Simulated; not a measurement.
`B[SiH](Cl)Br` + HCl → `BCl` + `Cl[SiH2]Br` at 298.15 K and 1 bar (cleavage of the B–Si bond).

Isolated molecules relaxed with PBE0-D4/def2-TZVP; ΔE leaves out vibrations. CCSD(T)/CBS is the MP2 limit (def2-TZVPP, def2-QZVPP) plus CCSD(T) − MP2 in def2-TZVPP, frozen cores. This one scheme is used for every species. For Br outer-core shells are correlated without core-valence functions, which leaves a few kJ/mol of doubt a bond. Scalar relativity is left out up to krypton. Close contacts that the SMILES don't draw, and that count in the energies: Br···B 2.50 Å in `B[SiH](Cl)Br`.

```
       species  CCSD(T)/CBS energy (Eh)  H − E (kJ/mol)  S (J/(mol·K))
`B[SiH](Cl)Br`              -3348.83268           103.9          341.0
           HCl               -460.38127            26.6          186.8
         `BCl`               -485.78909            65.8          234.3
  `Cl[SiH2]Br`              -3323.46904            66.3          304.6
```

H − E and S are ideal-gas, rigid-rotor, harmonic terms from PBE0-D4/def2-TZVP, for one conformer and one mirror image of each species. 1 Eh = 2625.50 kJ/mol, R = 8.31446 J/(mol·K).

Q: By hand: ΔE, ΔH, ΔS and ΔG.

A: ΔE = (-485.78909) + (-3323.46904) − (-3348.83268) − (-460.38127) = -0.04418 Eh = -116.0 kJ/mol. Δ(H − E) = 65.8 + 66.3 − 103.9 − 26.6 = 1.6, so ΔH = -114.4 kJ/mol. ΔS = 234.3 + 304.6 − 341.0 − 186.8 = 11.1 J/(mol·K). ΔG = -114.4 − 298.15 × (11.1)/1000 = -117.7 kJ/mol.

Q: By hand: the equilibrium constant, and the temperature at which ΔG would vanish if ΔH and ΔS stayed fixed.

A: log₁₀ K = −ΔG/(RT ln 10) = 20.6. ΔH and −TΔS have one sign here, so there is no such temperature.

The number of gas molecules stays the same, so ΔS is small and ΔH decides. A doubt of 5 kJ/mol in ΔE shifts log₁₀ K by 0.9 here. Other conformers and mirror images would add mixing entropy, several J/(mol·K) or more a flexible species. These are equilibria of isolated gas molecules and say nothing of rates. Largest T1 diagnostic: 0.012 (customary marks: 0.02 for closed shells, 0.045 for open ones).

ΔS is within the doubt of such terms, so its sign, and with it that verdict, could turn.

Wall times of runs on species here (2 to 7 atoms): PBE0-D4/def2-TZVPP single point (4 runs), 0.2 to 3.7 s each; CCSD(T)/def2-QZVPP single point (2 runs), 0.95 to 6.5 s each; CCSD(T)/def2-TZVPP single point (4 runs), 0.25 s to 1.7 min each; PBE0-D4/def2-TZVP relaxation (4 runs), 0.65 to 40 s each; MP2/def2-QZVPP single point (2 runs), 11 to 21 s each; PBE0-D4/def2-TZVP vibrational analysis (4 runs), 1.5 s to 2.4 min each. They ran on 2 threads of Arm Neoverse V2 (where recorded). Some hosts were shared, so the times are rough. The program was a development build.
